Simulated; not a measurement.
`O[SiH]1[SiH2]CS1` + NH₃ → `N[SiH]1[SiH2]CS1` + H₂O  (ligand exchange at the Si–O bond)

Computed with an electronic-structure code on PBE0-D4/def2-TZVP structures; ΔE is electronic, products minus reactants. CBS: MP2 limit from def2 TZ/QZ plus the TZ coupled-cluster correction, frozen cores. This one scheme is used for every species. DFT in def2-TZVPP. Each species was taken in one conformer, which may not be the lowest.

`O[SiH]1[SiH2]CS1`:

Z-matrix (Å, degrees):
```
Si
Si 1 2.328
O 1 1.644 2 122.4
S 1 2.158 2 80.0 3 -113.1
H 1 1.483 2 121.3 3 134.1
C 2 1.901 1 84.4 3 125.7
H 2 1.491 1 111.4 3 16.4
H 2 1.490 1 125.0 3 -116.7
H 3 0.960 1 116.3 2 -43.4
H 6 1.091 2 114.6 1 -132.3
H 6 1.090 2 113.3 1 102.2
```

NH₃:

```xyz
4

N     0.238    0.148    0.032
H    -0.337    0.173    0.866
H    -0.326    0.506   -0.728
H     0.425   -0.827   -0.170
```

`N[SiH]1[SiH2]CS1`:

```xyz
12

N    -0.406    1.271    2.044
Si    0.187    0.007    1.068
Si   -0.889   -0.666   -0.879
C     0.835   -0.531   -1.665
S     1.683    0.520   -0.419
H    -0.156    1.349    3.015
H    -0.745    2.137    1.660
H     0.652   -1.020    2.040
H    -1.766    0.418   -1.408
H    -1.599   -1.965   -1.068
H     1.347   -1.490   -1.753
H     0.857   -0.031   -2.634
```

H₂O:

Z-matrix (Å, degrees):
```
O
H 1 0.960
H 1 0.960 2 105.1
```

| level | ΔE (eV) |
| --- | --- |
| PBE0-D4 | 0.37 |
| r2SCAN | 0.43 |

Task: What does CCSD(T)/CBS give? (Estimate.)

Result: the program gave: +0.38 eV. The listed levels differ from it by -0.01, 0.05 eV.

Largest T1 diagnostic among the species: 0.013.

The D4 term adds −0.03 eV with B3LYP and −0.02 eV with PBE0; it sums over pairs of atoms, weighted by their polarisabilities, and B3LYP, whose exchange is more repulsive, gets the larger term. In def2-TZVPP, CCSD(T) changes the Hartree–Fock value by −0.06 eV (the triples alone add −0.00 eV) and MP2 changes it by −0.07 eV.

B3LYP here is the variant with VWN-RPA as its local correlation; programs differ in this.

CCSD(T)/CBS has its own doubt, a few kJ/mol and more with outer-core shells, so smaller differences from it don't rank the levels.

Wall times of runs on species here (3 to 12 atoms): PBE0-D4/def2-TZVPP single point (4 runs), 0.2 to 4 s each on 2 to 4 threads; PBE0-D4/def2-TZVP vibrational analysis (2 runs), 0.8 to 7.5 s each on 2 threads; PBE0-D4/def2-TZVP relaxation (4 runs), 0.8 to 32 s each on 2 to 4 threads; CCSD(T)/def2-TZVPP single point (4 runs), 0.3 s to 3.1 min each on 2 to 4 threads. They ran on various AMD EPYC and Arm Neoverse processors (where recorded). Some hosts were shared, and the program was a development build.
